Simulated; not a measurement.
Values are calculated unless marked as measured or tabulated.
Species: Bk II. Configuration: [Rn] 5f9 7s1.

Level of theory: scalar-relativistic Kohn-Sham, r2SCAN, spin-polarised, spherical densities, finite nucleus; open shells are filled with parallel spins first (spin-orbit coupling, left out, can overturn this in heavy ions); meta-GGA in the generalised Kohn-Sham scheme; Fermi nuclear charge, rms radius 5.82 fm (estimated from 0.836 A^(1/3) + 0.57 fm) (a radial shooting solver on a logarithmic mesh with Libxc functionals).

Energy parts (hartree):
total: -32051.8420
kinetic: 38549.2387
electron-nucleus: -81902.7363
Hartree: 11821.7827
exchange-correlation: -520.1272

Orbitals (lengths in bohr, moments of r in powers of bohr):
| orbital | occ. | eigenvalue (hartree) | <r^2> |
|---|---|---|---|
| 1s up | 1 | -4858.550 | 0.0002247 |
| 1s down | 1 | -4858.550 | 0.0002247 |
| 2s down | 1 | -928.9339 | 0.003331 |
| 2s up | 1 | -928.9339 | 0.003331 |
| 2p up | 3 | -756.8195 | 0.003069 |
| 2p down | 3 | -756.8193 | 0.003069 |
| 3s up | 1 | -239.2459 | 0.02133 |
| 3s down | 1 | -239.2139 | 0.02133 |
| 3p up | 3 | -191.9116 | 0.02339 |
| 3p down | 3 | -191.8778 | 0.02339 |
| 3d up | 5 | -153.9788 | 0.01960 |
| 3d down | 5 | -153.9530 | 0.01959 |
| 4s up | 1 | -63.28551 | 0.09729 |
| 4s down | 1 | -63.27058 | 0.09732 |
| 4p up | 3 | -47.80655 | 0.1150 |
| 4p down | 3 | -47.79726 | 0.1151 |
| 4d up | 5 | -33.29426 | 0.1249 |
| 4d down | 5 | -33.28243 | 0.1249 |
| 4f up | 7 | -18.37006 | 0.1204 |
| 4f down | 7 | -18.34389 | 0.1203 |
| 5s up | 1 | -14.58790 | 0.4077 |
| 5s down | 1 | -14.49962 | 0.4053 |
| 5p up | 3 | -9.72314 | 0.5215 |
| 5p down | 3 | -9.59980 | 0.5182 |
| 5d up | 5 | -4.84355 | 0.7105 |
| 5d down | 5 | -4.69378 | 0.7076 |
| 6s up | 1 | -2.32758 | 1.976 |
| 6s down | 1 | -2.20846 | 2.032 |
| 6p up | 3 | -1.17271 | 3.149 |
| 6p down | 3 | -1.09335 | 3.231 |
| 5f up | 7 | -0.42064 | 1.834 |
| 7s up | 1 | -0.35854 | 14.65 |
| 7s down | 0 | -0.28306 | 16.30 |
| 5f down | 2 | -0.28050 | 2.067 |

The highest occupied level is 5f down at -7.633 eV. The configuration is held as typed, so some empty levels lie below it. The density falls to 0.001 e/bohr^3 at r = 4.46 bohr. Spin moment in Bohr magnetons: 6. The spin density at the nucleus is 250.6 e/bohr^3 (1s 1.2, 2s -1.1, 3s -29.0, 4s 37.8, 5s -114.8, 6s 103.3, 7s 253.1). Summed over all electrons, <r^2> = 70.01 bohr^2, which gives a Langevin (diamagnetic) susceptibility term of -55.4 x 10^-6 cm^3/mol.

The run behind this took 0.36 s (wall time) on one thread (processor not recorded).
